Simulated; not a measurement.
A set of 12 reactions (group exchange), with CCSD(T)/CBS values in kJ/mol:

```csv
reaction,ΔE
`C#[C][GeH2][CH3]` + `C[SiH3]` → `C[SiH2][GeH2][CH3]` + `C#C`,7.7
`C=C(O)CO` + `CC=O` → `C=C(O)CC=O` + CH₃OH,16.3
`NB(Cl)Cl` + `NC[SiH2][GeH3]` → `ClB(Cl)[SiH2][GeH3]` + `NCN`,172.6
`[CH3][Cd][O]C(C)(C)C` + `CC(C)N` → `[CH3][Cd][NH2]` + `CC(C)OC(C)(C)C`,30.8
`B[SiH2][CH]1[NH][AlH]1` + `BBr` → `BBBr` + `[SiH3][CH]1[NH][AlH]1`,-20.7
`N[C@@H](F)[Si@@H](O)F` + `C1CO1` → `O[Si@@H](F)[C@@H]1CO1` + `NCF`,-23.0
`C[O][Ga]([OH])[SH]` + `CCCCC(C)C` → `CC(C)CCC(C)C` + `[OH][Ga]([OH])[SH]`,-66.4
`C=C(Cl)[TeH]` + `BNC` → `BNC[TeH]` + `C=CCl`,-4.5
`[CH3][Sn]([F])([F])[SiH3]` + `C#N` → `[CH3][Sn]([F])([F])[C]#N` + SiH₄,19.0
`[AlH2][O][SiH2][AlH2]` + `CBCF` → `CB[CH](F)[AlH2]` + `[AlH2][O][SiH3]`,-19.1
`FC[Se][AlH2]` + CH₄ → `C[Se][AlH2]` + `CF`,18.6
`O=C1C[SiH]1O` + `O[SiH3]` → `O=C1C[SiH]1[SiH2]O` + H₂O,78.6
```

Program: an electronic-structure code. Geometries: PBE0-D4/def2-TZVP. ΔE: electronic, gas phase. CCSD(T)/CBS adds triple-zeta CCSD(T) − MP2 to the extrapolated MP2 energy (def2 sets, frozen cores). This one scheme is used for every species. DFT in def2-TZVPP. B3LYP here is the variant with VWN-RPA as its local correlation; programs differ in this. def2 core potentials past Kr. For Br, Cd, Ga, Ge, Se, Sn, Te outer-core shells are correlated without core-valence functions, which leaves a few kJ/mol of doubt a bond. Scalar relativity is left out up to krypton. One conformer a species, not always the lowest. Close contacts that the SMILES don't draw, and that count in the energies: Al···F 2.01 Å in `FC[Se][AlH2]`.

Task: Give the mean, mean absolute and largest difference (level minus CCSD(T)/CBS, kJ/mol) for: PBE0-D4, ωB97X-V, ωB97M-V, B2PLYP, r2SCAN, PBE0, B3LYP, HF/def2-TZVPP, MP2/def2-TZVPP, SCS-MP2/def2-TZVPP, CCSD(T)/def2-TZVPP, HF/def2-QZVPP, HF/CBS(def2), CCSD/CBS(def2). (An estimate is asked.)

Result: Computed: 
```tsv
level	mean	mean absolute	largest
PBE0-D4	-0.8	4.7	-11.3
ωB97X-V	1.8	2.9	8.7
ωB97M-V	1.2	3.9	9.4
B2PLYP	2.7	4.3	11.3
r2SCAN	1.3	3.6	6.8
PBE0	0.2	5.0	9.5
B3LYP	3.6	6.4	16.4
HF/def2-TZVPP	7.1	14.6	50.0
MP2/def2-TZVPP	0.3	4.8	10.3
SCS-MP2/def2-TZVPP	1.7	4.8	14.7
CCSD(T)/def2-TZVPP	-0.1	2.2	-7.7
HF/def2-QZVPP	7.2	14.8	48.8
HF/CBS(def2)	7.2	14.8	48.7
CCSD/CBS(def2)	1.2	2.1	9.3
```

The largest T1 diagnostic in the set is 0.017, for `O=C1C[SiH]1[SiH2]O` (customary mark 0.02).

CCSD(T)/CBS is a level of theory with its own doubt, and the functionals carry their triple-zeta basis error, so these figures describe this set and don't rank the functionals.

Wall times of runs on species here (3 to 26 atoms): PBE0-D4/def2-TZVPP single point (48 runs), 0.2 to 11 s each on 2 to 6 threads, plus one NVIDIA H100 GPU for 6 of the runs; wB97M-V/def2-TZVPP single point (48 runs), 0.55 to 24 s each on 2 to 6 threads, plus one NVIDIA H100 GPU for 6 of the runs; CCSD(T)/def2-QZVPP single point (11 runs), 1.4 to 87 s each on 2 to 4 threads, plus one NVIDIA H100 GPU for 2 of the runs; PBE0-D4/def2-TZVP vibrational analysis (29 runs), 0.8 s to 2.9 min each on 2 to 4 threads, plus one NVIDIA H100 GPU for one of the runs. They ran on various AMD EPYC, Arm Neoverse and Intel Xeon processors (where recorded). Some hosts and some GPUs were shared, so the times are rough. The program was a development build.
